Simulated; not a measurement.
Basis-set extrapolation for CH6F2N2Si (`NC(F)(F)N[SiH3]`) (PBE0-D4/def2-TZVP geometry, frozen core). Multiplicity 1, RHF reference.

|  | def2-TZVPP | def2-QZVPP |
| --- | --- | --- |
| HF | -638.275678 | -638.300301 |
| MP2 correlation | -1.206991 | -1.306078 |
| CCSD(T) correlation | -1.285446 | not run |

Energies in hartree. Use E(X) = E(∞) + A·exp(−7.88·√X) for Hartree–Fock and E(X) = E(∞) + B·X^(−2.97) for correlation, with X = 3 and 4, and add CCSD(T) minus MP2 of the smaller set to the MP2 limit.

Problem. What is the CCSD(T) energy at the basis-set limit?

Solution. HF limit: -638.300301 + (-0.024623) × 0.13774 = -638.30369. MP2 limit: -1.306078 + (-0.099087) × 0.74074 = -1.37948. Higher-order term: -1.285446 − (-1.206991) = -0.07846. Total: -639.76163 hartree, 526.4 kJ/mol below CCSD(T)/def2-TZVPP.

Wall-clock times of runs on this molecule (12 atoms): PBE0-D4/def2-TZVPP single point, 9.6 s; CCSD(T)/def2-TZVPP single point, 7.5 min. They ran on 4 threads of Intel Xeon at 2.5 GHz. The hosts were shared, and the program was a development build.
